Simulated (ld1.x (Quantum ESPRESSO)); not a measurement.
Logarithmic derivatives: Pu (Z = 94), PAW

plutonium (Pu), PAW, made with ld1.x (Quantum ESPRESSO) 7.5 (PBE, scalar-relativistic). Core [Xe] 4f14, reference 5d10 5f6 6s2 6p6 6d0 7s1.75 7p0.25. Waves: 6s (bound): rcut 2.15, rcutus 2.55 bohr; 7s (bound): rcut 2.15, rcutus 2.55 bohr; 6p (bound): rcut 2.30, rcutus 2.55 bohr; 7p (bound): rcut 2.30, rcutus 2.55 bohr; 5d (bound): rcut 1.20, rcutus 1.40 bohr; 6d (bound, empty): rcut 1.20, rcutus 1.40 bohr; 5f (bound): rcut 0.95, rcutus 1.15 bohr; 5f channel at 2.8 Ry: rcut 0.95, rcutus 1.15 bohr. Local part: all-electron potential smoothed inside 0.95 bohr (lloc = -1). Core correction: Bessel-smoothed model core, default radius (core density twice the valence density). Augmentation charge: BESSEL, radius 0.75 bohr.

The phase is arctan(r·u′/u) with u = r·R(r), unwrapped; energies in Ry, scanned from -10 to 5 Ry. A pole is an energy at which the radial function vanishes at the test radius. The pseudo phase is shifted by a multiple of π to meet the all-electron one at the reference energy, and phase errors are pseudo minus all-electron; the curves can meet again beyond the range given. Levels narrower than the energy grid can be missing from the lists of poles.

| channel | radius (bohr) | reference energy (Ry) | poles, all-electron | poles, pseudo | unbroken range about the reference energy with phases within 0.05 rad | phase error 1 Ry above the reference energy (rad) |
| --- | --- | --- | --- | --- | --- | --- |
| s | 2.75 | -0.30 | -3.52, 3.62 | -3.52, 2.63 | below 0.7 | -0.049 |
| p | 2.75 | -0.09 | -1.26 | -1.26 | below 1.4 | +0.007 |
| f | 2.75 | -0.17 | -0.01, 4.96 | -0.01, 4.96 | the whole range | +0.000 |

The ghost test of this file was not conclusive. Its overlap operator is not positive definite in a basis up to 400 Ry (lowest eigenvalue s -0.09, p -0.19, d -0.50), so the file is unfit for use: the generalised eigenproblem breaks down once the basis is large enough, and its test numbers describe a broken file.

Phases in the p channel:

| E (Ry) | all-electron | pseudo |
| --- | --- | --- |
| -10.00 | 1.450 | 1.451 |
| -9.52 | 1.446 | 1.448 |
| -9.04 | 1.442 | 1.444 |
| -8.56 | 1.438 | 1.440 |
| -8.08 | 1.434 | 1.436 |
| -7.60 | 1.429 | 1.431 |
| -7.12 | 1.423 | 1.426 |
| -6.64 | 1.417 | 1.420 |
| -6.16 | 1.409 | 1.413 |
| -5.68 | 1.400 | 1.404 |
| -5.20 | 1.389 | 1.394 |
| -4.72 | 1.376 | 1.381 |
| -4.24 | 1.359 | 1.364 |
| -3.76 | 1.336 | 1.341 |
| -3.28 | 1.299 | 1.305 |
| -2.80 | 1.232 | 1.238 |
| -2.32 | 1.035 | 1.042 |
| -1.84 | -0.678 | -0.676 |
| -1.36 | -1.529 | -1.528 |
| -0.88 | -1.670 | -1.670 |
| -0.40 | -1.746 | -1.746 |
| 0.08 | -1.816 | -1.816 |
| 0.56 | -1.904 | -1.902 |
| 1.04 | -2.048 | -2.036 |
| 1.52 | -2.360 | -2.300 |
| 2.00 | -3.158 | -2.922 |
| 2.48 | -4.003 | -3.779 |
| 2.96 | -4.339 | -4.211 |
| 3.44 | -4.486 | -4.399 |
| 3.92 | -4.567 | -4.500 |
| 4.40 | -4.619 | -4.562 |
| 4.88 | -4.657 | -4.606 |

Timing: the calculation behind this took 3.4 s of wall time on one thread (processor not recorded).
